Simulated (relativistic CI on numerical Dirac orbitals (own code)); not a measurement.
## Calculated levels, Mt59+

Calculated at this level of theory: Dirac-Coulomb-Breit CI, separate exchange-only KLI orbitals for each configuration, model QED (radiative potential, 1s self-energy scaled to tabulated hydrogen-like ionisation energies), unscaled Slater integrals (own radial code, finite nucleus).

CI space (outside the closed core [Ar] 3d10): 4s²4p⁶4d¹⁰4f⁴, 4s²4p⁶4d⁹4f⁵, 4s²4p⁶4d¹⁰4f³5s, 4s²4p⁵4d¹⁰4f⁵, 4s²4p⁶4d¹⁰4f³5p, 4s²4p⁶4d¹⁰4f²5s², 4s4p⁶4d¹⁰4f⁵, 4s²4p⁶4d⁹4f⁴5s, 4s²4p⁶4d¹⁰4f²5s5p, 4s²4p⁶4d¹⁰4f³5d, 4s²4p⁶4d⁹4f³5s², 4s²4p⁶4d¹⁰4f²5s5d, 4s²4p⁶4d¹⁰4f²5p², 4s²4p⁶4d¹⁰4f³5f, 4s²4p⁶4d¹⁰4f³5g, 4s²4p⁶4d¹⁰4f²5p5d, 4p⁶4d¹⁰4f⁶, 4s²4p⁶4d¹⁰4f³6s, 4s²4p⁵4d¹⁰4f³5s², 4s²4p⁶4d¹⁰4f³6d. Levels of other configurations are missing.

The lowest level is 4s²4p⁶4d¹⁰4f⁴ ³H4, with 40 % of that term; Hund's rules for 4s²4p⁶4d¹⁰4f⁴ give ⁵I with J = 4, of which the calculation keeps J, while another term leads.

| No. | Configuration | Term | J | E (cm⁻¹) | % | Next component (%) | Landé g |
| --- | --- | --- | --- | --- | --- | --- | --- |
| 1 | 4s²4p⁶4d¹⁰4f⁴ | ³H | 4 | 0 | 40 | 34 ⁵I | 0.790 |
| 2 | 4s²4p⁶4d¹⁰4f⁴ | ³F | 2 | 60206 | 39 | 17 ³D | 0.850 |
| 3 | 4s²4p⁶4d¹⁰4f⁴ | ³P | 0 | 193468 | 60 | 26 ⁵D |  |
| 4 | 4s²4p⁶4d¹⁰4f⁴ | ⁵I | 5 | 264246 | 65 | 28 ³H | 0.945 |
| 5 | 4s²4p⁶4d¹⁰4f⁴ | ⁵I | 4 | 297701 | 37 | 19 ³F | 0.940 |
| 6 | 4s²4p⁶4d¹⁰4f⁴ | ⁵F | 1 | 313736 | 57 | 36 ³D | 0.276 |
| 7 | 4s²4p⁶4d¹⁰4f⁴ | ³K | 6 | 318192 | 44 | 24 ⁵I | 0.959 |
| 8 | 4s²4p⁶4d¹⁰4f⁴ | ³L | 7 | 324927 | 38 | 33 ³K | 0.974 |
| 9 | 4s²4p⁶4d¹⁰4f⁴ | ³M | 8 | 329511 | 35 | 27 ¹L | 0.985 |
| 10 | 4s²4p⁶4d¹⁰4f⁴ | ³G | 3 | 329673 | 47 | 20 ⁵F | 0.935 |
| 11 | 4s²4p⁶4d¹⁰4f⁴ | ⁵G | 2 | 334344 | 38 | 17 ³D | 0.781 |
| 12 | 4s²4p⁶4d¹⁰4f⁴ | ⁵G | 3 | 343094 | 35 | 34 ³F | 1.071 |
| 13 | 4s²4p⁶4d¹⁰4f⁴ | ³P | 2 | 357497 | 30 | 21 ¹D | 1.273 |
| 14 | 4s²4p⁶4d¹⁰4f⁴ | ³I | 5 | 379526 | 25 | 23 ¹H | 1.036 |
| 15 | 4s²4p⁶4d¹⁰4f⁴ | ³F | 4 | 416609 | 29 | 26 ¹G | 1.097 |
| 16 | 4s²4p⁶4d¹⁰4f⁴ | ⁵D | 1 | 446328 | 57 | 43 ³P | 1.490 |
| 17 | 4s²4p⁶4d¹⁰4f⁴ | ³G | 4 | 474811 | 22 | 21 ³H | 1.062 |
| 18 | 4s²4p⁶4d¹⁰4f⁴ | ³H | 6 | 475111 | 29 | 24 ¹I | 1.034 |
| 19 | 4s²4p⁶4d¹⁰4f⁴ | ³H | 5 | 509074 | 26 | 25 ³G | 1.080 |
| 20 | 4s²4p⁶4d¹⁰4f⁴ | ³F | 3 | 510516 | 27 | 19 ⁵D | 1.118 |
| 21 | 4s²4p⁶4d¹⁰4f⁴ | ⁵D | 2 | 512186 | 31 | 18 ³P | 1.221 |
| 22 | 4s²4p⁶4d¹⁰4f⁴ | ⁵I | 6 | 560205 | 63 | 23 ³K | 1.018 |
| 23 | 4s²4p⁶4d¹⁰4f⁴ | ⁵I | 7 | 590899 | 46 | 32 ³L | 1.041 |
| 24 | 4s²4p⁶4d¹⁰4f⁴ | ³M | 8 | 603248 | 39 | 33 ³K | 1.052 |
| 25 | 4s²4p⁶4d¹⁰4f⁴ | ³H | 4 | 612760 | 25 | 21 ⁵F | 0.993 |
| 26 | 4s²4p⁶4d¹⁰4f⁴ | ⁵I | 5 | 614268 | 21 | 20 ³G | 1.076 |
| 27 | 4s²4p⁶4d¹⁰4f⁴ | ⁵F | 2 | 622713 | 60 | 32 ¹D | 0.978 |
| 28 | 4s²4p⁶4d¹⁰4f⁴ | ³G | 3 | 627092 | 43 | 27 ⁵F | 0.960 |
| 29 | 4s²4p⁶4d¹⁰4f⁴ | ³P | 1 | 638546 | 62 | 27 ⁵F | 1.002 |
| 30 | 4s²4p⁶4d¹⁰4f⁴ | ³M | 9 | 640307 | 73 | 27 ³L | 1.028 |

Energies count from the lowest computed level.

The mean weight of the leading LS term, summed over parents, in these 30 levels is 41 %, and that of the leading jj configuration (from the same eigenvectors) 97 %, so jj coupling describes them better and the LS labels are nominal.

At this charge energies of transitions that change n are usually good to better than 1 %, and those within a shell (Δn = 0) to a few per cent.

LS names give the leading component of a level, which can be under half, so a name can repeat, a term be missing and a line seem to break the LS rules.

Run time: the run behind this took 14 s on one thread (processor not recorded).
